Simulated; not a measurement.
Ge(OH)4 (GeO4H4). The state is a singlet with charge 0. Geometry relaxed at PBE-D4/def2-SVP.

```xyz
9

Ge    0.0001   -0.0002    0.0001
O     0.0716   -0.9304    1.5161
H     0.0616   -0.3176    2.2758
O     0.7065   -1.0544   -1.2482
H     1.3914   -1.6223   -0.8468
O     0.8355    1.5356    0.3349
H     0.5214    2.2200   -0.2862
O    -1.6136    0.4488   -0.6025
H    -1.9745   -0.2793   -1.1432
```

Q: Estimate the harmonic wavenumbers at RKS PBE-D4/def2-SVP (unscaled). Is this a minimum?

A: 151, 157, 211, 212, 213, 251, 272, 272, 326, 658, 709, 724, 724, 879, 902, 916, 916, 3723, 3723, 3725, 3726 cm⁻¹. Yes, no mode is imaginary beyond noise. Zero-point energy 139.9 kJ/mol. Hardware: 4 threads of Intel Xeon on a shared host. Wall time 41 s.
